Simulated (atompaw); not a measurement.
Cutoff test, actinium (Ac), PAW (atompaw)

atompaw 4.2.0.5 input, output lines left out:

```
Ac 89
GGA-PBE scalarrelativistic loggrid 2001 logderivrange -5 5 251
7 7 6 4 0 0
7 1 0
6 2 1
0 0 0
c
c
c
c
c
v
v
c
c
c
c
v
v
c
c
c
v
c
3
3.00 2.95 2.55 2.60
n
n
y
1.35
n
y
0.05
y
2.8
n
custom polynom vanderbiltortho besselshape
4 0.5 troulliermartins
2.45
3.00
2.80
3.00
2.90
2.90
3.00
2.60
```

The pseudo-atom Hamiltonian at the reference potential is diagonalised in spherical Bessel functions j_l(qr) that vanish at 20 bohr, with q² up to the cutoff. All-electron valence levels (Ry): 6s -2.9832, 7s -0.2900, 6p -1.4789, 7p -0.0870, 6d -0.1655.

How do the lowest levels (Ry) of each channel move with the cutoff, and are there ghosts?

```csv
cutoff (Ry),s #1,s #2,p #1,p #2,d #1,f #1,f #2,Σ f·Δε (mRy)
8,-2.9826,-0.2898,-1.4765,-0.0868,-0.1649,0.0853,0.1411,16.5
10,-2.9828,-0.2899,-1.4784,-0.0869,-0.1654,0.0252,0.0919,4.2
12,-2.9829,-0.2899,-1.4784,-0.0869,-0.1655,0.0050,0.0911,3.6
18,-2.9832,-0.2899,-1.4789,-0.0870,-0.1655,0.0030,0.0911,0.3
21,-2.9832,-0.2900,-1.4789,-0.0870,-0.1655,0.0027,0.0911,0.2
25,-2.9832,-0.2900,-1.4789,-0.0870,-0.1655,0.0026,0.0911,0.1
400,-2.9832,-0.2900,-1.4789,-0.0870,-0.1655,0.0025,0.0911,0.0
```

Result: no extra level below or beside the all-electron valence levels (s, p, d, f tested); 10 mRy is reached at 10 Ry and 1 mRy at 18 Ry.

The atompaw run behind this took 20 s of wall time on one thread (processor not recorded).
